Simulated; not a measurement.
The numbers below are computed, except where a source is named.
Problem. The mean radii <r> (bohr) of the occupied orbitals of an atom or ion are listed with their occupations. Level of theory: scalar-relativistic Kohn-Sham, SCAN, spin-polarised, spherical densities, finite nucleus; meta-GGA in the generalised Kohn-Sham scheme; Fermi nuclear charge, rms radius of each element as measured or else 0.836 A^(1/3) + 0.57 fm (a radial shooting solver on a logarithmic mesh with Libxc functionals).

| orbital | occ. | <r> |
|---|---|---|
| 1s up | 1 | 0.01240 |
| 1s down | 1 | 0.01240 |
| 2s up | 1 | 0.05196 |
| 2s down | 1 | 0.05196 |
| 2p up | 3 | 0.04934 |
| 2p down | 3 | 0.04934 |
| 3s up | 1 | 0.1342 |
| 3s down | 1 | 0.1342 |
| 3p up | 3 | 0.1399 |
| 3p down | 3 | 0.1399 |
| 3d up | 5 | 0.1278 |
| 3d down | 5 | 0.1278 |
| 4s up | 1 | 0.2879 |
| 4s down | 1 | 0.2880 |
| 4p up | 3 | 0.3122 |
| 4p down | 3 | 0.3122 |
| 4d up | 5 | 0.3223 |
| 4d down | 5 | 0.3221 |
| 4f up | 7 | 0.3116 |
| 4f down | 7 | 0.3111 |
| 5s up | 1 | 0.5726 |
| 5s down | 1 | 0.5709 |
| 5p up | 3 | 0.6312 |
| 5p down | 3 | 0.6301 |
| 5d up | 5 | 0.6901 |
| 5d down | 1 | 0.6900 |

Name the element and its charge. Open shells, if any, are filled with parallel spins first.

Solution. Z = 98, californium, charge +24: Cf24+ in [Xe] 4f14 5d6. The 1s radius gives Z: for a bare nucleus <r> = (2 gamma + 1)/(2Z) with gamma = sqrt(1 - (Z/c)^2), 0.01223 bohr for Z = 98, and screening makes it slightly larger (0.01240 here). The occupations add up to 74, and the charge is Z minus that.

The calculation behind this took 0.27 s on one thread (processor not recorded).
